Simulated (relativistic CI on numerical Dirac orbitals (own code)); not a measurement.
# No4+: 6p photoemission

Computed with this model: Dirac-Coulomb-Breit CI, separate exchange-only KLI orbitals for each configuration, QED by a radiative potential, valence Slater integrals scaled by 0.8, multiplet model of photoemission in the sudden approximation; configurations [Rn] 5f12 → [Xe] 4f14 5d10 5f12 6s2 6p5; 80 K; Lorentzian 1.12 eV and Gaussian 0.5 eV FWHM. Energies are those of the free ion, without screening or charge transfer. The energies are binding energies and can lie tens of eV above those of solids. S is read from ⟨S²⟩ = S(S + 1).

Computed curve for free ion, scaled to 100 at the maximum (points under 2 are left out and the grid is thinned):

```tsv
Energy (eV)	Intensity
66.0	2.0
66.4	2.4
66.8	2.9
67.4	4.1
67.8	5.3
68.2	7.2
68.6	10.3
69.0	15.9
69.6	37.1
70.0	69.2
70.4	99.6
70.8	89.2
71.2	56.2
71.8	30.6
72.2	29.6
72.6	27.3
73.0	19.4
73.4	13.3
74.0	8.8
74.4	6.4
74.8	4.8
75.2	3.6
75.8	2.5
76.2	2.0
88.0	2.4
88.4	3.1
88.8	4.1
89.4	7.2
89.8	11.9
90.2	21.5
90.6	37.8
91.0	50.6
91.6	46.5
92.0	29.1
92.4	15.7
92.8	9.1
93.2	5.9
93.8	3.5
94.2	2.7
94.6	2.1
```

The ground state has S = 0.98, and the centroid lies at 77.67 eV.
